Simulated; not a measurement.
Consider the redistribution: `C[O][Zn][Cl]` + `C[O][Al]([F])[O]C` → `C[O][Zn][F]` + `C[O][Al]([Cl])[O]C`.

Gas-phase electronic energies from the program, PBE0-D4/def2-TZVP geometries. CBS: MP2 limit from def2 TZ/QZ plus the TZ coupled-cluster correction, frozen cores. Functionals use def2-TZVPP. Scalar relativity is left out up to krypton. Each species was taken in one conformer, which may not be the lowest.

CCSD(T)/CBS gives +78.5 kJ/mol.

(1) Another level gave +73.9 kJ/mol. Which?
A. r2SCAN/def2-TZVPP
B. HF/def2-TZVPP
C. CCSD/def2-TZVPP
D. PBE-D4/def2-TZVPP

Largest T1 diagnostic among the species: 0.017.

Answers

(1) A. r2SCAN 73.9, PBE-D4 68.9, HF/def2-TZVPP 88.7, CCSD/def2-TZVPP 79.0 kJ/mol.

From PBE to PBE0 (25 % exact exchange), in def2-TZVPP and without D4, ΔE moves by +7.0 kJ/mol. In def2-TZVPP, CCSD(T) changes the Hartree–Fock value by −11.6 kJ/mol (the triples alone add −2.0 kJ/mol) and MP2 by −11.9 kJ/mol.

Wall times of runs on species here: PBE0-D4/def2-TZVP vibrational analysis (2 runs), 68 to 74 s each. They ran on 4 threads of AMD EPYC 7R43 or AMD EPYC 9R45. Shared hosts; development build.
